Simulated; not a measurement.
`[CH3][Sc]([CH3])[Cl]` + `[NH2][Nb](=[O])([Cl])[Cl]` → `[CH3][Sc]([CH3])[NH2]` + `[O]=[Nb]([Cl])([Cl])[Cl]`  (redistribution)

Gas-phase electronic energies from the program, PBE0-D4/def2-TZVP geometries. CBS: MP2 limit from def2 TZ/QZ plus the TZ coupled-cluster correction, frozen cores. Functionals use def2-TZVPP. B3LYP here is the variant with VWN-RPA as its local correlation; programs differ in this. def2 core potentials past Kr. For Nb, Sc outer-core shells are correlated without core-valence functions, which leaves a few kJ/mol of doubt a bond. Scalar relativity is left out up to krypton. One conformer a species, not always the lowest.

Question: Is it downhill or uphill in electronic energy at CCSD(T)/CBS, and by how much? (An estimate is asked.)

Answer: The calculation gave: Uphill: ΔE = +0.75 eV.

Question: What do these levels give: revPBE-D4, B3LYP-D4, PBE-QIDH, RPA@PBE/def2-TZVPP, CCSD/def2-TZVPP, CCSD(T)/def2-TZVPP? (Best estimate.)

Answer: The calculation gave: revPBE-D4 0.66, B3LYP-D4 0.72, PBE-QIDH 0.75, RPA@PBE/def2-TZVPP 0.70, CCSD/def2-TZVPP 0.78, CCSD(T)/def2-TZVPP 0.74 eV.

Largest T1 diagnostic among the species: 0.021, so the coupled-cluster value is less sure than usual.

From BLYP to BHLYP (50 % exact exchange), in def2-TZVPP and without D4, ΔE moves by +0.15 eV. At CCSD(T), def2-SVP lies +0.08 eV from the extrapolated value and def2-TZVPP −0.01 eV.

Wall times of runs on species here (5 to 12 atoms): revPBE-D4/def2-TZVPP single point (4 runs), 1.4 to 2.7 s each; PBE0-D4/def2-TZVPP single point (4 runs), 2.2 to 3.7 s each; PBE0-D4/def2-TZVP relaxation (4 runs), 14 s to 1.9 min each; CCSD(T)/def2-TZVPP single point (4 runs), 1.7 to 4.2 min each. They ran on 4 threads of various Arm Neoverse and Intel Xeon processors. The hosts were shared, so the times are rough. The program was a development build.
